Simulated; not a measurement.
`C[O][Ge][NH2]` + H–F → `C[O][Ge][F]` + NH₃  (ligand exchange at a Ge–N bond)

Isolated molecules relaxed with PBE0-D4/def2-TZVP; ΔE leaves out vibrations. CBS: MP2 limit from def2 TZ/QZ plus the TZ coupled-cluster correction, frozen cores. This one scheme is used for every species. For Ge outer-core shells are correlated without core-valence functions, which leaves a few kJ/mol of doubt a bond. Scalar relativity is left out up to krypton. One conformer a species, not always the lowest.

```tsv
species	CCSD(T)/CBS(def2) energy (Eh)
`C[O][Ge][NH2]`	-2247.07620
H–F	-100.39570
`C[O][Ge][F]`	-2290.98541
NH₃	-56.50880
```

Problem. Work out ΔE.

Solution. ΔE = (-2290.98541) + (-56.50880) − (-2247.07620) − (-100.39570) = -0.02231 Eh = -0.61 eV.

Largest T1 diagnostic among the species: 0.015.

From PBE to PBE0 (25 % exact exchange), in def2-TZVPP and without D4, ΔE moves by +0.06 eV. The D4 term adds +0.05 eV with B3LYP and +0.03 eV with PBE0; it sums over pairs of atoms, weighted by their polarisabilities, and B3LYP, whose exchange is more repulsive, gets the larger term.

B3LYP here is the variant with VWN-RPA as its local correlation; programs differ in this.

Wall times of runs on species here (2 to 9 atoms): PBE0-D4/def2-TZVPP single point (4 runs), 0.15 to 2.5 s each; PBE0-D4/def2-TZVP vibrational analysis (4 runs), 1.2 to 89 s each. They ran on 2 to 4 threads of AMD EPYC 7R13 or Arm Neoverse V1 (where recorded). Some hosts were shared, and the program was a development build.
